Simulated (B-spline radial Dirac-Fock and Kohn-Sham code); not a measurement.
# Scattering functions of Te²⁵⁺

System: Te²⁵⁺, [Ar] 3d9.

Method: Dirac-Fock densities. Computed with a radial atomic solver. f₀ is the Fourier transform of the spherical electron density, S the Waller-Hartree incoherent function, and s = sin θ/λ.

```
s (Å⁻¹)      f₀       S
      0  27.000   0.000
   0.05  26.966   0.029
   0.06  26.951   0.042
   0.08  26.913   0.074
    0.1  26.864   0.116
   0.12  26.804   0.166
   0.15  26.695   0.259
   0.19  26.513   0.413
   0.23  26.290   0.601
   0.29  25.884   0.942
   0.36  25.307   1.423
   0.46  24.312   2.242
   0.57  23.028   3.284
   0.71  21.191   4.747
   0.89  18.669   6.712
   1.11  15.638   9.039
   1.39  12.279  11.665
   1.74   9.205  14.322
   2.17   6.971  16.793
   2.72   5.553  19.095
    3.4   4.539  21.129
   4.25   3.477  22.868
   5.31   2.431  24.193
```

f₀ starts at the number of electrons, 27, and has fallen to half at s ≈ 1.29 Å⁻¹. The sum of ⟨r²⟩ over the electrons is 1.855 bohr².
